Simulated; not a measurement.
Results of a calculation; reference values are marked as such.
Question: Cf64+, configuration [Ar] 3d10 4s2 4p4 (the NIST ground configuration). Code: a radial shooting solver on a logarithmic mesh with Libxc functionals. Model: scalar-relativistic Kohn-Sham, r2SCAN, spin-polarised, spherical densities, finite nucleus; open shells are filled with parallel spins first (spin-orbit coupling, left out, can overturn this in heavy ions); meta-GGA in the generalised Kohn-Sham scheme; Fermi nuclear charge, rms radius 5.84 fm (estimated from 0.836 A^(1/3) + 0.57 fm). Some entries of the table are withheld. Estimate them.

| orbital | occ. | eigenvalue (hartree) | <r> (bohr) |
|---|---|---|---|
| 1s up | 1 | -5131.389 | 0.01240 |
| 1s down | 1 | -5131.198 | 0.01240 |
| 2s up | 1 | -1102.183 | 0.05190 |
| 2s down | 1 | -1102.134 | 0.05190 |
| 2p up | 3 | -921.6237 | 0.04925 |
| 2p down | 3 | -921.5094 | 0.04925 |
| 3s up | 1 | -385.9653 | 0.1323 |
| 3s down | 1 | -385.8632 | 0.1323 |
| 3p up | 3 | -335.7746 | (1) |
| 3p down | 3 | -335.6527 | (2) |
| 3d up | 5 | (3) | 0.1245 |
| 3d down | 5 | (4) | 0.1245 |
| 4s up | 1 | -187.1456 | 0.2630 |
| 4s down | 1 | -186.4928 | 0.2630 |
| 4p up | 3 | -168.4472 | 0.2766 |
| 4p down | 1 | -167.7995 | 0.2767 |

Answer: 
(1) 3p up <r> (bohr): 0.1370
(2) 3p down <r> (bohr): 0.1370
(3) 3d up eigenvalue (hartree): -297.9021
(4) 3d down eigenvalue (hartree): -297.7733

Timing: the run behind this took 0.16 s of wall time on one thread (processor not recorded).
